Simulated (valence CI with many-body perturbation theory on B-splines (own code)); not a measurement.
**Level structure of Cf35+**

Method: valence CI with perturbative core correlation (CI+MBPT): three valence electrons over a frozen Dirac-Fock core [Kr] 4d10 4f14, a basis of 11 s, 11 p, 10 d, 8 f, 5 g, 2 h functions for each j, with the one-electron correlation potential Σ1 (screened to all orders), the two-electron term Σ2, the three-electron term Σ3, Breit, model QED; selected single and double excitations, second order for the rest, scaled by the run's own slope (own B-spline code, finite nucleus).

No measured spectrum was set against this ion. As an estimate, large intervals hold to a few tenths of a per cent, small ones and those within an open d or f shell to about a per cent. The list stops below the first excitations out of the core.

Levels 1 to 7 of 7, with energies above the lowest level, (5s^2 5p1/2) J=1/2. "Leading %" is the weight of the configuration and term that name the level; weights of strongly mixed levels are sums over their largest components and can fall short. In the jj column 3d3/2^4 stands for four electrons in 3d with j = 3/2. Lifetimes count E1, E2, E3, M1 and M2 decay at the calculated energies, and are blank where another channel may lead or the interval is too uncertain; long ones can be off by a factor of two.

```
No.  Configuration  Term    J  E (cm⁻¹)  Leading %  Lifetime  Second component      g              Leading jj
  1         5s2 5p   2P°  1/2         0        100                              0.661      5s^2 5p1/2 (100 %)
  2         5s 5p2    4P  1/2    646620         52   28.0 ps    31 % 5s 5p2 2S  2.117       5s 5p1/2^2 (99 %)
  3         5s2 5p   2P°  3/2    887200         99   80.3 ns                    1.331       5s^2 5p3/2 (99 %)
  4         5s 5p2    4P  3/2   1457600         89   95.9 ps     8 % 5s 5p2 2D  1.643  5s 5p1/2 5p3/2 (100 %)
  5         5s 5p2    2D  5/2   1506000         61   62.9 ps    38 % 5s 5p2 4P  1.348   5s 5p1/2 5p3/2 (99 %)
  6         5s 5p2    2D  3/2   1567700         60   1.52 ps    35 % 5s 5p2 2P  1.006   5s 5p1/2 5p3/2 (97 %)
  7         5s 5p2    2P  1/2   1573900         69    960 fs    30 % 5s 5p2 4P  1.271   5s 5p1/2 5p3/2 (99 %)
```

The ionisation energy to 5s2 1S_0 of the next ion comes out as 1302.9 eV (NIST: 1300 ± 60 eV (theoretical)). All 7 levels together are meant to be complete up to 1872600 cm⁻¹.

Timing: the run behind this took 1.8 min on one thread of Arm Neoverse V1. The host was shared, so the time is rough.
